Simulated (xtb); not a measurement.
xtb input (GFN2-xTB):

```bash
xtb mol.xyz --gfn 2 --sp --chrg 1 --uhf 0
```
mol.xyz:
```
2

Ca    -0.00000000    -0.00000000    -1.07099997
Cl     0.00000000     0.00000000     1.25999996
```

Output:

```
           -------------------------------------------------
          |                Calculation Setup                |
           -------------------------------------------------

           -------------------------------------------------
          |                 G F N 2 - x T B                 |
           -------------------------------------------------

        Reference                      10.1021/acs.jctc.8b01176
      * Hamiltonian:
        H0-scaling (s, p, d)           1.850000    2.230000    2.230000
        zeta-weighting                 0.500000
      * Dispersion:
        s8                             2.700000
        a1                             0.520000
        a2                             5.000000
        s9                             5.000000
      * Repulsion:
        kExp                           1.500000    1.000000
        rExp                           1.000000
      * Coulomb:
        alpha                          2.000000
        third order                    shell-resolved
        anisotropic                    true
        a3                             3.000000
        a5                             4.000000
        cn-shift                       1.200000
        cn-exp                         4.000000
        max-rad                        5.000000

          ...................................................
          :                      SETUP                      :
          :.................................................:
          :  # basis functions                  20          :
          :  # atomic orbitals                  18          :
          :  # shells                            6          :
          :  # electrons                         8          :
          :  max. iterations                   250          :
          :  Hamiltonian                  GFN2-xTB          :
          :  restarted?                      false          :
          :  GBSA solvation                  false          :
          :  PC potential                    false          :
          :  electronic temp.          300.0000000     K    :
          :  accuracy                    1.0000000          :
          :  -> integral cutoff          0.2500000E+02      :
          :  -> integral neglect         0.1000000E-07      :
          :  -> SCF convergence          0.1000000E-05 Eh   :
          :  -> wf. convergence          0.1000000E-03 e    :
          :  Broyden damping             0.4000000          :
          :  net charge                          1          :
          :  unpaired electrons                  0          :
          ...................................................

 iter      E             dE          RMSdq      gap      omega  full diag
   1      2.2880247  0.228802E+01  0.126E+02    2.90       0.0  T
   2     -3.9157214 -0.620375E+01  0.465E+01   17.05       1.0  T
   3     -4.0511415 -0.135420E+00  0.435E+01   12.04       1.0  T
   4     -4.2839022 -0.232761E+00  0.419E+01    4.46       1.0  T
   5     -4.0827879  0.201114E+00  0.321E+01   10.24       1.0  T
   6      0.3560007  0.443879E+01  0.127E+02    1.98       1.0  T
   7      0.0502164 -0.305784E+00  0.103E+02    1.86       1.0  T
   8     -3.4237994 -0.347402E+01  0.347E+01    0.82       1.0  T
   9      5.0164778  0.844028E+01  0.178E+02    5.35       1.0  T
  10     -3.9898477 -0.900633E+01  0.875E+01   14.36       1.0  T
  11     -3.9847658  0.508193E-02  0.547E+01   14.34       1.0  T
  12     -4.1369381 -0.152172E+00  0.328E+01    7.68       1.0  T
  13     -4.4283794 -0.291441E+00  0.169E+01    1.09       1.0  T
  14     -4.3265855  0.101794E+00  0.251E+01    0.94       1.0  T
  15     -4.3157190  0.108665E-01  0.250E+01    0.93       1.0  T
  16     -4.3093351  0.638384E-02  0.262E+01    0.94       1.0  T
  17     -4.2549116  0.544235E-01  0.205E+01    0.95       1.0  T
  18     -4.2048967  0.500149E-01  0.190E+01    0.93       1.0  T
  19     -4.2546508 -0.497541E-01  0.189E+01    0.96       1.0  T
  20     -4.4299043 -0.175254E+00  0.136E+01    1.17       1.0  T
  21     -4.4270018  0.290249E-02  0.937E+00    1.22       1.0  T
  22     -4.5931511 -0.166149E+00  0.245E+00    1.76       1.0  T
  23     -4.5444272  0.487239E-01  0.593E+00    1.42       1.0  T
  24     -4.5906985 -0.462713E-01  0.278E+00    1.90       1.0  T
  25     -4.5932752 -0.257669E-02  0.316E+00    1.75       1.0  T
  26     -4.5933816 -0.106471E-03  0.229E+00    1.75       1.0  T
  27     -4.5932460  0.135688E-03  0.108E+00    1.74       1.0  T
  28     -4.5935383 -0.292382E-03  0.399E-01    1.77       1.0  T
  29     -4.5935459 -0.751127E-05  0.237E-01    1.78       1.0  T
  30     -4.5935395  0.638730E-05  0.192E-01    1.78       1.0  T
  31     -4.5935522 -0.127381E-04  0.128E-01    1.78       1.0  T
  32     -4.5935530 -0.801795E-06  0.871E-02    1.78       1.0  T
  33     -4.5935532 -0.147753E-06  0.573E-02    1.78       1.2  T
  34     -4.5935550 -0.180049E-05  0.302E-02    1.78       2.3  T
  35     -4.5935559 -0.971197E-06  0.587E-03    1.78      12.0  T
  36     -4.5935560 -0.286466E-07  0.694E-04    1.78     101.9  T
  37     -4.5935560 -0.920489E-09  0.830E-05    1.78     851.8  T

   *** convergence criteria satisfied after 37 iterations ***

         #    Occupation            Energy/Eh            Energy/eV
      -------------------------------------------------------------
         1        2.0000           -1.2658224             -34.4448
         2        2.0000           -0.7007328             -19.0679
         3        2.0000           -0.6689366             -18.2027
         4        2.0000           -0.6689366             -18.2027 (HOMO)
         5                         -0.6036594             -16.4264 (LUMO)
         6                         -0.4289994             -11.6737
         7                         -0.4289994             -11.6737
         8                         -0.2956092              -8.0439
         9                         -0.2137546              -5.8166
       ...                                ...                  ...
        18                          0.1575353               4.2868
      -------------------------------------------------------------
                  HL-Gap            0.0652772 Eh            1.7763 eV
             Fermi-level           -0.6361810 Eh          -17.3114 eV

 SCC (total)                   0 d,  0 h,  0 min,  0.003 sec
 SCC setup                      ...        0 min,  0.000 sec (  2.204%)
 Dispersion                     ...        0 min,  0.000 sec (  0.653%)
 classical contributions        ...        0 min,  0.000 sec (  0.362%)
 integral evaluation            ...        0 min,  0.000 sec ( 10.458%)
 iterations                     ...        0 min,  0.002 sec ( 74.830%)
 molecular gradient             ...        0 min,  0.000 sec ( 10.075%)
 printout                       ...        0 min,  0.000 sec (  1.238%)

         :::::::::::::::::::::::::::::::::::::::::::::::::::::
         ::                     SUMMARY                     ::
         :::::::::::::::::::::::::::::::::::::::::::::::::::::
         :: total energy              -4.589593404888 Eh    ::
         :: gradient norm              0.003795300197 Eh/a0 ::
         :: HOMO-LUMO gap              1.776283756665 eV    ::
         ::.................................................::
         :: SCC energy                -4.593555954626 Eh    ::
         :: -> isotropic ES            0.173700276107 Eh    ::
         :: -> anisotropic ES         -0.002844897941 Eh    ::
         :: -> anisotropic XC         -0.000656104627 Eh    ::
         :: -> dispersion             -0.000992789078 Eh    ::
         :: repulsion energy           0.003962549738 Eh    ::
         :: add. restraining           0.000000000000 Eh    ::
Note: The following floating-point exceptions are signalling: IEEE_UNDERFLOW_FLAG IEEE_DENORMAL
normal termination of xtb
         :: total charge               1.000000000001 e     ::
         :::::::::::::::::::::::::::::::::::::::::::::::::::::

           -------------------------------------------------
          |                Property Printout                |
           -------------------------------------------------

    * Orbital Energies and Occupations

         #    Occupation            Energy/Eh            Energy/eV
      -------------------------------------------------------------
         1        2.0000           -1.2658224             -34.4448
         2        2.0000           -0.7007328             -19.0679
         3        2.0000           -0.6689366             -18.2027
         4        2.0000           -0.6689366             -18.2027 (HOMO)
         5                         -0.6036594             -16.4264 (LUMO)
         6                         -0.4289994             -11.6737
         7                         -0.4289994             -11.6737
         8                         -0.2956092              -8.0439
         9                         -0.2137546              -5.8166
        10                         -0.2137546              -5.8166
        11                         -0.2131616              -5.8004
        12                         -0.2085945              -5.6761
        13                         -0.2085945              -5.6761
        14                         -0.1959643              -5.3325
        15                         -0.1959643              -5.3325
       ...                                ...                  ...
        18                          0.1575353               4.2868
      -------------------------------------------------------------
                  HL-Gap            0.0652772 Eh            1.7763 eV
             Fermi-level           -0.6361810 Eh          -17.3114 eV

     #   Z          covCN         q      C6AA      α(0)
     1  20 Ca       0.696     0.794  1262.720   142.729
     2  17 Cl       0.696     0.206    92.875    14.739

 Mol. C6AA /au·bohr⁶  :       1835.535407
 Mol. C8AA /au·bohr⁸  :     231556.519243
 Mol. α(0) /au        :        157.468557

Wiberg/Mayer (AO) data.
largest (>0.10) Wiberg bond orders for each atom

 ---------------------------------------------------------------------------
     #   Z sym  total        # sym  WBO       # sym  WBO       # sym  WBO
 ---------------------------------------------------------------------------
     1  20 Ca   1.707 --     2 Cl   1.707
     2  17 Cl   1.707 --     1 Ca   1.707
 ---------------------------------------------------------------------------

Topologies differ in total number of bonds
Writing topology from bond orders to xtbtopo.mol

molecular dipole:
                 x           y           z       tot (Debye)
 q only:        0.000       0.000      -1.117
   full:        0.000      -0.000      -1.572       3.996
molecular quadrupole (traceless):
                xx          xy          yy          xz          yz          zz
 q only:       -2.210       0.000      -2.210       0.000       0.000       4.420
  q+dip:       -4.165       0.000      -4.165      -0.000      -0.000       8.330
   full:       -3.110      -0.000      -3.110      -0.000      -0.000       6.219

           -------------------------------------------------
          | TOTAL ENERGY               -4.589593404888 Eh   |
          | GRADIENT NORM               0.003795300197 Eh/α |
          | HOMO-LUMO GAP               1.776283756665 eV   |
           -------------------------------------------------

------------------------------------------------------------------------
------------------------------------------------------------------------
 total:
 SCF:
```
